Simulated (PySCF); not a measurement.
## From orbital energies to the Hartree-Fock energy

System: cyclobutane (C4H8), singlet, geometry from GFN2-xTB. Level: HF/STO-3G (PySCF). Sums are taken with unrounded values, so a last digit can differ.

Occupied orbital energies (Eh, each doubly occupied): -11.03147, -11.03126, -11.03126, -11.03091, -1.08417, -0.86070, -0.86070, -0.70712, -0.62825, -0.60650, -0.50894, -0.50894, -0.45734, -0.41444, -0.39366, -0.39366. One-electron energy -460.68325 Eh, nuclear repulsion 127.61788 Eh.

Question: Work out the total energy, and say why twice the sum of orbital energies isn't the electronic energy.

Answer: Twice the sum of the occupied levels is -103.09866 Eh. It holds the one-electron energy once and the electron-electron energy twice, since each pair is counted from both sides: 2Σε = E1 + 2 E2. So E2 = (-103.09866 - (-460.68325))/2 = 178.79230 Eh, and E = E1 + E2 + E_nuc = -154.27307 Eh. PySCF's converged energy is -154.27308 Eh.
